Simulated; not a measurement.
Results of a calculation; reference values are marked as such.
All-electron atom: the einsteinium ion Es+ in [Rn] 5f11 7s1 (the NIST ground configuration). Code: a radial shooting solver on a logarithmic mesh with Libxc functionals. Model: scalar-relativistic Kohn-Sham, PBE, spin-polarised, spherical densities, finite nucleus; open shells are filled with parallel spins first (spin-orbit coupling, left out, can overturn this in heavy ions); Fermi nuclear charge, rms radius 5.85 fm (estimated from 0.836 A^(1/3) + 0.57 fm); hard spherical wall at 12 bohr.

Normalised radial functions P(r) = r R(r), r in bohr:

```
   r/bohr * 6s up (the largest magnitude, 0.932, reaches the edge; | marks zero)
 0.001119                             |  *
 0.001809                             |  *
   0.0029                             |   *
 0.004686                             |   *
 0.007574                             |  *
  0.01214                             |*
  0.01962                          *  |
  0.03146                       *     |
  0.05084                           * |
   0.0815                             |       *
   0.1317                             |  *
   0.2129                 *           |
   0.3413                             |    *
   0.5515                             |             *
   0.8842       *                     |
    1.429  *                          |
    2.291                     *       |
    3.702                            *|
    5.983                             *
    9.592                             *
```

6s up: eigenvalue -65.374 eV, 5 radial nodes at r = 0.0134, 0.0561, 0.145, 0.316, 0.675 bohr, <r> = 1.28 bohr, 90 % of the charge inside 1.82 bohr.

The run behind this took 0.4 s on one thread (processor not recorded).
